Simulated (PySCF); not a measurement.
Species: C6H14B (charge -1).
SMILES with atom numbers: `[CH3:1][CH2:2][CH2:3][BH2-:4][CH:5]1[CH2:6][CH2:7]1` (hydrogens: H8, H9, H10 on C1; H11, H12 on C2; H13, H14 on C3; H15, H16 on B4; H17 on C5; H18, H19 on C6; H20, H21 on C7)

Level of theory: PBE0-D3(BJ)/def2-SVP geometry optimisation, gas phase in PySCF 2.14.0.

Question: Give the optimised bond lengths and angles.

Answer: 
```json
{"bond": "C1–C2", "length (pm)": "152.6", "order": "single"}
{"bond": "C2–C3", "length (pm)": "152.3", "order": "single"}
{"bond": "C3–B4", "length (pm)": "164.3", "order": "single"}
{"bond": "B4–C5", "length (pm)": "162.9", "order": "single"}
{"bond": "C5–C6, C5–C7", "length (pm)": "150.7", "order": "single"}
{"bond": "C6–C7", "length (pm)": "150.4", "order": "single"}
{"bond": "C1–H8, C1–H9, C1–H10", "length (pm)": "110.5", "order": "single"}
{"bond": "C2–H11, C2–H12", "length (pm)": "110.6", "order": "single"}
{"bond": "C3–H13, C3–H14", "length (pm)": "111.2", "order": "single"}
{"bond": "B4–H15, B4–H16", "length (pm)": "125.8", "order": "single"}
{"bond": "C5–H17", "length (pm)": "110.3", "order": "single"}
{"bond": "C6–H18, C7–H20", "length (pm)": "109.8", "order": "single"}
{"bond": "C6–H19, C7–H21", "length (pm)": "109.6", "order": "single"}
```

Bonds in one row agree within 1 pm and their mean is given. Orders are formal, as drawn. A selection of angles:
```json
{"angle": "C2–C1–H8", "degrees": "111.0"}
{"angle": "C2–C1–H9", "degrees": "112.9"}
{"angle": "H8–C1–H9", "degrees": "107.4"}
{"angle": "C1–C2–C3", "degrees": "115.3"}
{"angle": "C1–C2–H11", "degrees": "109.2"}
{"angle": "C3–C2–H11", "degrees": "108.9"}
{"angle": "H11–C2–H12", "degrees": "104.9"}
{"angle": "C2–C3–B4", "degrees": "114.4"}
{"angle": "C2–C3–H13", "degrees": "108.5"}
{"angle": "B4–C3–H13", "degrees": "110.1"}
{"angle": "H13–C3–H14", "degrees": "105.0"}
{"angle": "C3–B4–C5", "degrees": "111.6"}
{"angle": "C3–B4–H15", "degrees": "109.5"}
{"angle": "C5–B4–H15", "degrees": "110.0"}
{"angle": "C5–B4–H16", "degrees": "107.9"}
{"angle": "H15–B4–H16", "degrees": "108.1"}
{"angle": "B4–C5–C6", "degrees": "120.9"}
{"angle": "B4–C5–H17", "degrees": "116.4"}
{"angle": "C6–C5–C7", "degrees": "59.9"}
{"angle": "C6–C5–H17", "degrees": "112.8"}
{"angle": "C5–C6–C7", "degrees": "59.9"}
{"angle": "C5–C6–H18", "degrees": "120.4"}
{"angle": "C5–C6–H19", "degrees": "116.9"}
{"angle": "C7–C6–H18", "degrees": "117.6"}
{"angle": "C7–C6–H19", "degrees": "117.9"}
{"angle": "H18–C6–H19", "degrees": "113.8"}
```

Torsions: C1–C2–C3–B4 -179° (antiperiplanar); C2–C3–B4–C5 -179° (antiperiplanar); C3–B4–C5–C6 83° (synclinal); B4–C5–C6–C7 111° (anticlinal); B4–C5–C7–C6 -110° (anticlinal). The mirror-image conformer, all signs reversed, is as good.

B4 (four-coordinate boron) is tetrahedral (angles from 107.9° to 111.6°). The C–C distances run from 1.504 Å (C6–C7, drawn single) to 1.526 Å (C1–C2, drawn single), a spread of 0.022 Å. The 3-membered ring C5–C6–C7 has internal angles of 59.9° to 60.2°.

Point group: C1 (no symmetry element, even within 0.4 Å). Not checked by PBE0-D3(BJ)/def2-SVP frequencies.

Cost: about 2.5 min of CPU time on one thread; the machine was shared, so the figure is rough. This is the geometry optimisation.
